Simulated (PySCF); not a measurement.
B(F)2(OH)(HOMe) (CH5BF2O2), SMILES OC.OB(F)F (of its parts, which are bonded in the computed structure), neutral, multiplicity 1.

The structure is a stationary point at PBE-D3(BJ)/def2-SVP. The structure was generated by enumeration; whether it is a known compound was not checked. The values are those of a single conformer.

Level of theory: r2SCAN/def2-TZVP in PySCF.

Isolated molecule, no solvent.

Computed frontier levels, gap, dipole moment and polarisability:
* **highest occupied level**: -7.91 eV
* **lowest empty level**: 0.12 eV
* **orbital gap**: 8.03 eV
* **dipole moment**: 3.73 D
* **quadrupole, principal values (traceless, Buckingham form, about the centre of nuclear charge)**: -5.70, -2.85, 8.55 D·Å
* **mean static polarisability**: 38.2 bohr³ (5.67 Å³)
* **polarisability, principal values**: 35.1, 37.5, 42.1 bohr³
